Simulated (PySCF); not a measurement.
## Which determinant of RaS lies lowest?

Unrestricted PBE0; PySCF, spin-free X2C with a Gaussian nucleus, basis sets Ra cc-pVTZ-X2C, S cc-pVTZ-DK. Outer shells of the fragments: Ra 7s2; S 3s2 3p4.

Followed along the bond (rough minima from three points):

| 2Ms+1 | unpaired | ⟨S²⟩ at the start | R at minimum (Å) | Te (eV) |
| --- | --- | --- | --- | --- |
| 1 | none | 0.00 | 2.61 | 0.00 |
| 3 | σ ↑, π ↑ | 2.00 | 2.93 | 1.03 |
| 1 | σ ↓, π ↑ | 1.01 | 2.93 | 1.04 |
| 3 | σ ↑↑ | 2.00 | 2.76 | 1.32 |

Solutions found at the starting distance of 2.855 Å, counted from the lowest of them; the search is not exhaustive and high or unbound solutions are not listed, so other states can lie among these:

```csv
2Ms+1,unpaired,term,E (eV),⟨S²⟩,⟨Lz²⟩,μ (D)
1,none,¹Σ⁺,0.00,0.00,0.09,-12.10
3,"σ ↑, π ↑",³Π,0.75,2.00,1.11,-5.49
1,"σ ↓, π ↑",mixed,0.76,1.01,1.10,-5.49
3,σ ↑↑,³Σ⁺,1.05,2.00,0.09,-5.63
3,"π ↑, δ ↑",mixed,2.20,2.01,5.03,-7.19
3,π ↑↑,mixed,2.20,2.01,2.10,-2.53
3,"π ↑, δ ↑",mixed,2.20,2.01,5.10,-7.32
1,"π ↑, δ ↓",mixed,2.21,1.01,5.10,-7.28
1,π ↑↓,mixed,2.25,1.01,2.10,-2.40
3,π ↑↑,mixed,2.25,2.00,2.10,-2.42
```

A term symbol is given only where ⟨S²⟩ and ⟨Lz²⟩ are close to those of a pure state; real π, δ and φ orbitals otherwise mix terms. A positive dipole means Ra(−)S(+).

Q: Compare the gap between the two lowest followed solutions at the starting distance with the gap between their minima.

A: At PBE0 the second solution (triplet, unpaired electrons σ ↑, π ↑) lies +0.75 eV from the first (singlet, closed shell) at 2.855 Å and +1.03 eV at the minima; the two curves relax by different amounts, since their minima lie near 2.93 and 2.61 Å.

Spin–orbit coupling is left out, which matters for elements this heavy, above all for dissociation energies. Counting both spins, an empty level lies below a filled one in some of these solutions, because spin and occupation are held.

The PySCF run behind this (2 atoms in its input) took 6.3 min on 2 threads of Intel Xeon Platinum 8259CL (Skylake/Cascade Lake). The host was shared, so the time is rough.
